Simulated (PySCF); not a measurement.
Isomers of C6H13FO2, mass 136.090 u with the commonest isotopes. Method: PBE0/pcSseg-1 in PySCF (dipole) on a GFN2-xTB geometry, gas phase. One conformer each, none proved a minimum here; rigid rotors.

**Question.** Order these by rotational constant C, largest first.
A. `[CH3:1][O:2][C:3]([CH3:4])([CH3:5])[CH2:6][O:7][CH2:8][F:9]` with C1–O2–C3–C4 -170°, O2–C3–C6–O7 -79°, C3–C6–O7–C8 -178°, C6–O7–C8–F9 68°
B. `[CH3:1][O:2][C@@H:3]([CH3:4])[C@:5]([CH3:6])([F:7])[O:8][CH3:9]` with C1–O2–C3–C4 153°, O2–C3–C5–C6 -52°, C3–C5–O8–C9 179°
C. `[CH3:1][C@@H:2]([OH:3])[CH2:4][C@H:5]([CH3:6])[O:7][CH2:8][F:9]` with C1–C2–O3–H 59°, C1–C2–C4–C5 178°, C2–C4–C5–C6 -81°, C4–C5–O7–C8 -160°, C5–O7–C8–F9 -79°
D. `[CH3:1][CH2:2][O:3][C@H:4]([F:5])[O:6][CH:7]([CH3:8])[CH3:9]` with C1–C2–O3–C4 71°, C2–O3–C4–F5 -83°, O3–C4–O6–C7 -175°, C4–O6–C7–C8 139°

**Answer.** B (1036 MHz), A (819.8 MHz), D (700.8 MHz), C (657.3 MHz).

**Question.** Order these by rotational constant B, smallest first.
A. `[CH3:1][O:2][C:3]([CH3:4])([CH3:5])[CH2:6][O:7][CH2:8][F:9]` with C1–O2–C3–C4 -170°, O2–C3–C6–O7 -79°, C3–C6–O7–C8 -178°, C6–O7–C8–F9 68°
B. `[CH3:1][CH2:2][O:3][C@H:4]([F:5])[O:6][CH:7]([CH3:8])[CH3:9]` with C1–C2–O3–C4 71°, C2–O3–C4–F5 -83°, O3–C4–O6–C7 -175°, C4–O6–C7–C8 139°
C. `[CH3:1][O:2][C@@H:3]([CH3:4])[C@:5]([CH3:6])([F:7])[O:8][CH3:9]` with C1–O2–C3–C4 153°, O2–C3–C5–C6 -52°, C3–C5–O8–C9 179°
D. `[CH3:1][C@@H:2]([OH:3])[CH2:4][C@H:5]([CH3:6])[O:7][CH2:8][F:9]` with C1–C2–O3–H 59°, C1–C2–C4–C5 178°, C2–C4–C5–C6 -81°, C4–C5–O7–C8 -160°, C5–O7–C8–F9 -79°

**Answer.** D (677.3 MHz), B (795.7 MHz), A (944.7 MHz), C (1399 MHz).

**Question.** Order these by out-of-plane moment Σ m c² = (Ia + Ib − Ic)/2, largest first.
A. `[CH3:1][O:2][C:3]([CH3:4])([CH3:5])[CH2:6][O:7][CH2:8][F:9]` with C1–O2–C3–C4 -170°, O2–C3–C6–O7 -79°, C3–C6–O7–C8 -178°, C6–O7–C8–F9 68°
B. `[CH3:1][C@@H:2]([OH:3])[CH2:4][C@H:5]([CH3:6])[O:7][CH2:8][F:9]` with C1–C2–O3–H 59°, C1–C2–C4–C5 178°, C2–C4–C5–C6 -81°, C4–C5–O7–C8 -160°, C5–O7–C8–F9 -79°
C. `[CH3:1][CH2:2][O:3][C@H:4]([F:5])[O:6][CH:7]([CH3:8])[CH3:9]` with C1–C2–O3–C4 71°, C2–O3–C4–F5 -83°, O3–C4–O6–C7 -175°, C4–O6–C7–C8 139°
D. `[CH3:1][O:2][C@@H:3]([CH3:4])[C@:5]([CH3:6])([F:7])[O:8][CH3:9]` with C1–O2–C3–C4 153°, O2–C3–C5–C6 -52°, C3–C5–O8–C9 179°

**Answer.** D (61.84 u·Å²), A (60.93 u·Å²), B (57.46 u·Å²), C (23.98 u·Å²).

| SMILES | point group | Ia (u·Å²) | Ib (u·Å²) | Ic (u·Å²) | κ | μa (D) | μb (D) | μc (D) |
| --- | --- | --- | --- | --- | --- | --- | --- | --- |
| CO[C@@H](C)[C@](C)(F)OC | C1 | 250.37 | 361.34 | 488.03 | -0.26 | 0.86 | 1.21 | 0.52 |
| CCO[C@H](F)OC(C)C | C1 | 134.00 | 635.11 | 721.14 | -0.94 | 0.08 | 0.73 | 2.21 |
| C[C@@H](O)C[C@H](C)OCF | C1 | 137.57 | 746.20 | 768.86 | -0.99 | 1.75 | 1.06 | 0.67 |
| COC(C)(C)COCF | C1 | 203.37 | 534.97 | 616.47 | -0.85 | 0.15 | 0.73 | 0.33 |

Run times: 4 timed runs behind this (PBE0/pcSseg-1 NMR shielding; inputs of 22 atoms) needed 39 s to 2 min of wall time each, on one thread of Arm Neoverse N1 or Arm Neoverse V2 (where recorded). Some hosts were shared with other jobs, which can slow a run.
